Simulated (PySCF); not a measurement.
Electrostatic solvation of a mixed set.

All values: PBE0/pcSseg-1 (PySCF, non-relativistic), each on one gas-phase PBE0-D3(BJ)/def2-SVP geometry that isn't relaxed in the solvent. The solvent is an IEF-PCM continuum (van der Waals radii × 1.2). The model holds no explicit solvent molecules, cavitation or dispersion. Spin–orbit coupling is left out although an atom past zinc is present.

**Question.** Order them by E(solvent) − E(gas) in acetone (ε = 20.49), most negative first (kcal/mol).
A. `[CH3:1][CH2:2][CH2:3][B:4]([CH3:5])[PH2:6]` with C1–C2–C3–B4 -176°, C2–C3–B4–C5 20°, C3–B4–P6–H -138° and -38°
B. `[CH3:1][B:2]([CH3:3])[P:4]([CH3:5])[CH3:6]` with C1–B2–P4–C5 150°
C. `[CH3:1][C:2]([CH3:3])([CH3:4])[BH:5][PH2:6]` with C2–B5–P6–H -48° and -151°
D. `[PH3+:1][BH2-:2][CH:3]1[CH2:4][CH2:5][CH2:6]1` with P1–B2–C3–C4 -70°
E. `[CH:1]#[C:2][c:3]1[cH:4][c:5]([O:6][CH3:7])[n:8][se:9]1` with C4–C5–O6–C7 180°

**Answer.** D (-6.0), E (-5.3), B (-2.6), A (-1.9), C (-1.6).

| SMILES | charge | ΔE (kcal/mol) | polarisation term (kcal/mol) | HOMO shift (eV) | dipole gas (D) | dipole solvent (D) | atoms |
| --- | --- | --- | --- | --- | --- | --- | --- |
| [PH3+][BH2-]C1CCC1 | 0 | -6.0 | -7.6 | -0.05 | 4.02 | 5.48 | 18 |
| C#Cc1cc(OC)n[se]1 | 0 | -5.3 | -5.8 | -0.11 | 0.67 | 1.13 | 14 |
| CB(C)P(C)C | 0 | -2.6 | -3.1 | -0.07 | 1.38 | 1.91 | 18 |
| CCCB(C)P | 0 | -1.9 | -2.2 | -0.02 | 1.40 | 1.86 | 18 |
| CC(C)(C)BP | 0 | -1.6 | -1.8 | +0.03 | 0.94 | 1.25 | 18 |

The polarisation term is half the interaction of the solute with the induced surface charges.

Cost: 10 timed runs behind this (PBE0/pcSseg-1 NMR shielding; inputs of 14 to 18 atoms) needed 19 to 48 s of wall time each (median 38 s), on one thread of Arm Neoverse N1 or Arm Neoverse V2 (where recorded). Some hosts were shared with other jobs.
